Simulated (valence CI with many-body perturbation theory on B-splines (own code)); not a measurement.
Fr81+: electric-dipole lines

Computed by valence CI with perturbative core correlation (CI+MBPT): four valence electrons over a frozen Dirac-Fock core [He], a basis of 11 s, 11 p, 9 d, 7 f, 5 g, 2 h, 1 i functions for each j, with the one-electron correlation potential Σ1 (screened to all orders), the two-electron term Σ2, the three-electron term Σ3, Breit, model QED; selected single and double excitations, second order for the rest (own B-spline code, finite nucleus).

The last digits are not significant, and no measured levels were compared; by estimate large intervals hold to a few tenths of a per cent, small ones and those within an open d or f shell to about a per cent. Among the levels kept, up to 280 cm⁻¹ of a level comes from second order outside the variational space, and about a tenth of that is noise between levels of different J, which matters for small intervals.

Lines 1 to 50 of 257 in falling wavelength, among levels below 1475.4 Ry, chosen from the strongest by gf and those to the six lowest levels. Wavelengths and rates use the calculated energies. Electric multipoles are in the length gauge, E1 and E2 with the static RPA response of the core. Weak lines are less certain than strong ones. Lines between different terms over intervals too small for the method are left out, as are lines whose strength nearly cancels. The highest levels of a list are the least certain.

Levels are named by their leading jj configuration (3d3/2^4 stands for four electrons in 3d with j = 3/2), which in mixed levels can hold well under half, so a name can repeat and another be missing. Letters in brackets count levels of one name in rising energy.

```tsv
λ vac (nm)	Upper	Lower	A (s⁻¹)	S (a.u.)
4.014	(2s 2p1/2 2p3/2^2) J=2 [a]	(2s^2 2p3/2^2) J=2	4.05e+09	6.47e-04
4.012	(2s 2p1/2^2 3d5/2) J=3	(2s 2p1/2^2 3p3/2) J=2	1.92e+11	4.29e-02
3.946	(2s^2 2p1/2 3d5/2) J=2	(2s^2 2p1/2 3p3/2) J=1	1.33e+11	2.02e-02
3.900	(2s^2 2p3/2 3d5/2) J=3	(2s^2 2p3/2 3p3/2) J=2	1.51e+11	3.10e-02
3.858	(2s^2 2p1/2 3d5/2) J=3	(2s^2 2p1/2 3p3/2) J=2	1.98e+11	3.93e-02
3.825	(2s 2p1/2^2 3d5/2) J=2	(2s 2p1/2^2 3p3/2) J=1	1.92e+11	2.65e-02
3.782	(2s^2 2p3/2 3d5/2) J=4	(2s^2 2p3/2 3p3/2) J=3	2.14e+11	5.13e-02
3.688	(2s^2 2p3/2 3d5/2) J=2	(2s^2 2p3/2 3p3/2) J=1	1.47e+11	1.82e-02
3.488	(2s 2p1/2 2p3/2^2) J=3	(2s^2 2p3/2^2) J=2	2.19e+10	3.21e-03
3.247	(2s 2p1/2^2 2p3/2) J=2	(2s^2 2p1/2 2p3/2) J=2	2.31e+10	1.95e-03
3.106	(2s 2p1/2^2 2p3/2) J=2	(2s^2 2p1/2 2p3/2) J=1	2.83e+10	2.09e-03
2.636	(2s 2p1/2 2p3/2^2) J=1 [a]	(2s^2 2p3/2^2) J=2	4.66e+10	1.26e-03
2.601	(2s 2p1/2 2p3/2^2) J=2 [b]	(2s^2 2p3/2^2) J=2	3.60e+10	1.56e-03
2.521	(2s 2p1/2^2 2p3/2) J=1	(2s^2 2p1/2 2p3/2) J=2	8.46e+10	2.01e-03
2.434	(2s 2p1/2^2 2p3/2) J=1	(2s^2 2p1/2 2p3/2) J=1	1.85e+10	3.95e-04
1.290	(2s 2p1/2 2p3/2 3d3/2) J=3 [b]	(2s 2p1/2 2p3/2 3p1/2) J=2 [b]	2.18e+12	1.62e-02
1.286	(2s 2p1/2 2p3/2 3d3/2) J=2 [d]	(2s 2p1/2 2p3/2 3p1/2) J=1 [c]	2.93e+12	1.54e-02
1.286	(2s 2p1/2 2p3/2 3d3/2) J=1 [d]	(2s 2p1/2 2p3/2 3p1/2) J=1 [c]	2.43e+12	7.63e-03
1.281	(2s^2 2p1/2 3d3/2) J=1	(2s^2 2p1/2 3p1/2) J=0	2.88e+12	8.96e-03
1.278	(2s 2p1/2 2p3/2 3d3/2) J=2 [b]	(2s 2p1/2 2p3/2 3p1/2) J=2 [b]	3.04e+12	1.57e-02
1.262	(2s 2p1/2 2p3/2 3d3/2) J=1 [b]	(2s 2p1/2 2p3/2 3p1/2) J=2 [b]	3.99e+12	1.19e-02
1.252	(2s^2 2p3/2 3d3/2) J=2	(2s^2 2p3/2 3p1/2) J=2	2.27e+12	1.10e-02
1.251	(2s^2 2p3/2 3d3/2) J=2	(2s^2 2p3/2 3p1/2) J=1	2.33e+12	1.13e-02
1.248	(2s 2p1/2 2p3/2 3d3/2) J=2 [a]	(2s 2p1/2 2p3/2 3p1/2) J=2 [a]	2.29e+12	1.10e-02
1.247	(2s 2p1/2^2 3d3/2) J=1	(2s 2p1/2^2 3p1/2) J=0	3.20e+12	9.19e-03
1.240	(2s^2 2p3/2 3d3/2) J=3	(2s^2 2p3/2 3p1/2) J=2	4.75e+12	3.13e-02
1.240	(2s 2p1/2^2 3p3/2) J=1	(2s 2p1/2^2 3s) J=0	4.69e+12	1.32e-02
1.239	(2s 2p1/2 2p3/2 3p3/2) J=1 [a]	(2s 2p1/2 2p3/2 3s) J=1 [a]	5.51e+12	1.55e-02
1.238	(2s 2p1/2 2p3/2 3d3/2) J=2 [c]	(2s 2p1/2 2p3/2 3p1/2) J=1 [b]	3.46e+12	1.62e-02
1.237	(2s 2p1/2^2 3d3/2) J=2	(2s 2p1/2^2 3p1/2) J=1	4.77e+12	2.23e-02
1.236	(2s 2p1/2 2p3/2 3d3/2) J=3 [c]	(2s 2p1/2 2p3/2 3p1/2) J=2 [c]	4.80e+12	3.13e-02
1.235	(2s 2p1/2 2p3/2 3d3/2) J=3 [a]	(2s 2p1/2 2p3/2 3p1/2) J=2 [a]	4.33e+12	2.82e-02
1.234	(2s 2p1/2 2p3/2 3d3/2) J=2 [a]	(2s 2p1/2 2p3/2 3p1/2) J=1 [a]	2.40e+12	1.11e-02
1.234	(2s^2 2p1/2 3d3/2) J=2	(2s^2 2p1/2 3p1/2) J=1	4.81e+12	2.23e-02
1.232	(2s^2 2p3/2 3d3/2) J=1	(2s^2 2p3/2 3p1/2) J=1	3.97e+12	1.10e-02
1.231	(2s 2p1/2 2p3/2 3p3/2) J=2 [b]	(2s 2p1/2 2p3/2 3s) J=2 [b]	3.60e+12	1.66e-02
1.231	(2s 2p1/2 2p3/2 3d3/2) J=4	(2s 2p1/2 2p3/2 3p1/2) J=3	4.81e+12	3.98e-02
1.228	(2s 2p1/2 2p3/2 3d3/2) J=1 [a]	(2s 2p1/2 2p3/2 3p1/2) J=1 [a]	4.12e+12	1.13e-02
1.227	(2s^2 2p3/2 3p3/2) J=1	(2s^2 2p3/2 3s) J=1	5.98e+12	1.63e-02
1.225	(2s 2p1/2 2p3/2 3d3/2) J=1 [c]	(2s 2p1/2 2p3/2 3p1/2) J=0	3.26e+12	8.89e-03
1.225	(2s 2p1/2 2p3/2 3p3/2) J=2 [c]	(2s 2p1/2 2p3/2 3s) J=1 [c]	6.19e+12	2.81e-02
1.224	(2s 2p1/2 2p3/2 3p3/2) J=3 [c]	(2s 2p1/2 2p3/2 3s) J=2 [c]	6.25e+12	3.96e-02
1.221	(2s 2p1/2 2p3/2 3p3/2) J=4	(2s 2p1/2 2p3/2 3s) J=3	5.33e+12	4.31e-02
1.219	(2s 2p1/2 2p3/2 3d3/2) J=3 [b]	(2s 2p1/2 2p3/2 3p1/2) J=3	2.41e+12	1.51e-02
1.217	(2s 2p1/2 2p3/2 3p3/2) J=2 [a]	(2s 2p1/2 2p3/2 3s) J=1 [a]	3.18e+12	1.41e-02
1.215	(2s 2p1/2 2p3/2 3p3/2) J=3 [b]	(2s 2p1/2 2p3/2 3s) J=2 [b]	2.47e+12	1.53e-02
1.214	(2s^2 2p3/2 3p3/2) J=3	(2s^2 2p3/2 3s) J=2	7.52e+12	4.65e-02
1.212	(2s 2p1/2 2p3/2 3p3/2) J=3 [a]	(2s 2p1/2 2p3/2 3s) J=2 [a]	7.45e+12	4.58e-02
1.207	(2s 2p1/2 2p3/2 3p3/2) J=1 [b]	(2s 2p1/2 2p3/2 3s) J=2 [b]	6.05e+12	1.58e-02
1.203	(2s 2p1/2 2p3/2 3d3/2) J=2 [d]	(2s 2p1/2 2p3/2 3p1/2) J=2 [c]	1.31e+12	5.64e-03
```

Timing: the calculation behind this needed 3.3 min (wall time) on one thread of Arm Neoverse V2. The host was shared with other jobs.
